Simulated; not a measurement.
Stepwise reaction of `O[SiH2]C[SiH2]O` with hydrogen chloride, as a gas-phase model of exchange steps in deposition or etching. ΔE in kJ/mol.

Isolated molecules relaxed with PBE0-D4/def2-TZVP; ΔE leaves out vibrations. CCSD(T)/CBS is the MP2 limit (def2-TZVPP, def2-QZVPP) plus CCSD(T) − MP2 in def2-TZVPP, frozen cores. This one scheme is used for every species. Functionals use def2-TZVPP. B3LYP here is the variant with VWN-RPA as its local correlation; programs differ in this. One conformer a species, not always the lowest.

```tsv
step	reaction	PBE-D4	B3LYP-D4	ωB97M-V	CCSD(T)/CBS
2	`O[SiH2]C[SiH2]Cl` + HCl → `Cl[SiH2]C[SiH2]Cl` + H₂O	-12.6	-5.2	-6.6	-9.5
```

Give the row of step 1, `O[SiH2]C[SiH2]O` + HCl → `O[SiH2]C[SiH2]Cl` + H₂O. (Estimate.)

The program gave:
| step | reaction | PBE-D4 | B3LYP-D4 | ωB97M-V | CCSD(T)/CBS |
| --- | --- | --- | --- | --- | --- |
| 1 | `O[SiH2]C[SiH2]O` + HCl → `O[SiH2]C[SiH2]Cl` + H₂O | -0.5 | 6.6 | 4.9 | 1.8 |

By hand: ΔE of the 2 steps together at CCSD(T)/CBS.

(1.8) + (-9.5) = -7.7 kJ/mol, or -3.9 kJ/mol a step.

In ΔE each step is lower than the one before. PBE-D4 differs from CCSD(T)/CBS by -3.1 to -2.3 kJ/mol a step. Only this route is followed, and other bonds may react first. Isolated molecules leave out the surface, adducts and barriers. Largest T1 diagnostic: 0.011.

Wall times of runs on species here (2 to 13 atoms): B97M-V/def2-TZVPP single point (3 runs), 0.55 to 21 s each on 2 threads; PBE0-D4/def2-TZVP relaxation (5 runs), 0.65 to 67 s each on 2 to 4 threads, plus one NVIDIA H100 GPU for 2 of the runs. They ran on AMD EPYC 7R13 or Arm Neoverse V2 (where recorded). Some hosts and some GPUs were shared, and the program was a development build.
